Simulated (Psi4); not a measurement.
C3H3 (SMILES C#C[CH2]), doublet, at a GFN2-xTB geometry.

The Psi4 input:
```
memory 2 GB

molecule mol {
0 2
  C     0.001157    0.010032    0.110390
  C     0.013887    0.120383    1.324638
  C    -0.012957   -0.112321   -1.235932
  H     0.024832    0.215262    2.368646
  H     0.902258   -0.245552   -1.783665
  H    -0.939613   -0.078273   -1.779558
}

set basis cc-pvdz
set reference uks
set scf_type pk
set puream true
set d_convergence 1e-8
set dft_radial_points 99
set dft_spherical_points 590

energy('b97m-v')
print_variables()
```

Task: What does this run give for the number of basis functions, nuclear repulsion energy, dipole moment, <S^2>, total energy?

Result: 
```
Quantity                           Result
-------------------------  --------------
number of basis functions              57
nuclear repulsion energy       53.8286 Eh
dipole moment                      0.07 D
<S^2>                               0.770
total energy               -232.022410 Ry
```

These values belong to the state on which the SCF converged, which isn't shown to be the lowest.

Task: Roughly what does it cost on one core?

Result: roughly 90 core-seconds.
